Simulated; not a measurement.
Reaction (redistribution): `BS[SiH3]` + `CB(C)CO` → `BS[SiH2]C` + `CBCO`

Program: an electronic-structure code. Geometries: PBE0-D4/def2-TZVP. ΔE: electronic, gas phase. CBS: MP2 limit from def2 TZ/QZ plus the TZ coupled-cluster correction, frozen cores. DFT in def2-TZVPP. B3LYP here is the variant with VWN-RPA as its local correlation; programs differ in this. One conformer a species, not always the lowest.

```tsv
level	ΔE (kJ/mol)	difference from CCSD(T)/CBS
PBE-D4	4.4	0.9
r2SCAN-D4	4.5	1.0
PBE0-D4	3.9	0.4
B3LYP-D4	3.6	0.1
ωB97X-V	3.8	0.3
ωB97M-V	3.5	0.0
B2PLYP	2.8	-0.7
PBE	3.5	0.0
r2SCAN	4.1	0.6
PBE0	3.1	-0.4
B3LYP	2.2	-1.3
HF/def2-TZVPP	0.7	-2.8
MP2/def2-TZVPP	3.7	0.2
SCS-MP2/def2-TZVPP	3.4	-0.1
CCSD/def2-TZVPP	5.0	1.5
CCSD(T)/def2-TZVPP	5.4	1.9
HF/def2-QZVPP	0.2	-3.3
MP2/def2-QZVPP	2.5	-1.0
SCS-MP2/def2-QZVPP	2.1	-1.4
HF/CBS(def2)	0.1	-3.4
MP2/CBS(def2)	1.9	-1.6
CCSD/CBS(def2)	3.1	-0.4
CCSD(T)/CBS	3.5	0
```

Largest T1 diagnostic among the species: 0.014.

In def2-TZVPP, CCSD(T) changes the Hartree–Fock value by +4.7 kJ/mol (the triples alone add +0.4 kJ/mol) and MP2 changes it by +3.1 kJ/mol.

CCSD(T)/CBS has its own doubt, a few kJ/mol and more with outer-core shells, so smaller differences from it don't rank the levels.

Wall-clock times of runs on species here (8 to 14 atoms): PBE-D4/def2-TZVPP single point (4 runs), 2.3 to 4.4 s each; CCSD(T)/def2-TZVPP single point (4 runs), 26 s to 6.5 min each. They ran on 2 to 4 threads of various Arm Neoverse and Intel Xeon processors. The hosts were shared, and the program was a development build.
